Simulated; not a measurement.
Bond length: PBE against B3LYP (VWN5) for 6 species with O–Si bonds (Å; each level at its own relaxed geometries; where no basis is named, def2-SVP; neither functional carries a dispersion term). The species D3 is hexamethylcyclotrisiloxane, the ring (Me2SiO)3.

| species | quantity | PBE |
|---|---|---|
| Si(OMe)4, singlet | mean O–Si bond | 1.660 |
| D3, singlet | mean O–Si bond | 1.687 |
| Si(Me)(OMe)3, singlet | mean O–Si bond | 1.672 |
| Si(Me)(OEt)2H, singlet | mean O–Si bond | 1.682 |
| Si(Me)2(OMe)2, singlet | mean O–Si bond | 1.688 |
| Si(Ph)(OMe)3, singlet | mean O–Si bond | 1.670 |

Task: In which direction, and by how much, should these PBE values differ from B3LYP (VWN5)?

Result: Over these rows PBE lies above B3LYP (VWN5) in 6 and below it in 0. Mean signed difference +0.013 Å (median +0.013), mean absolute 0.013 Å. Range: +0.011 (D3, singlet) to +0.014 (Si(Me)(OEt)2H, singlet); nearest: D3, singlet.

```csv
species,quantity,PBE,B3LYP (VWN5),PBE − B3LYP (VWN5)
"D3, singlet",mean O–Si bond,1.687,1.676,+0.011
"Si(OMe)4, singlet",mean O–Si bond,1.660,1.648,+0.013
"Si(Me)(OMe)3, singlet",mean O–Si bond,1.672,1.659,+0.013
"Si(Ph)(OMe)3, singlet",mean O–Si bond,1.670,1.657,+0.013
"Si(Me)(OEt)2H, singlet",mean O–Si bond,1.682,1.669,+0.014
"Si(Me)2(OMe)2, singlet",mean O–Si bond,1.688,1.674,+0.014
```

B3LYP (VWN5) is itself an approximate functional, so these are differences between two approximations. How the rows were picked: each rests on the lowest structure that B3LYP (VWN5) found for a species, here main-group singlets alone whose bonds of this kind lie within 0.06 Å of each other, and only if it has the bonds drawn (isomer and cluster sets apart). 6 such values of this class stand on points that pass the checks (modes over 15 cm⁻¹, clear bonding, no singlet with degenerate open orbitals and, where defined, T1 under 0.022 for singlets or 0.03 for open shells and <S²> within 0.1 of the pure value); species with a large T1 in CCSD(T) are not taken. For 6 of them PBE reaches like points (same bonds, angles within 12°, torsions within 30°, angle sums at three-coordinate atoms within 8°) that pass too. All of them are shown. Differences are taken before rounding.
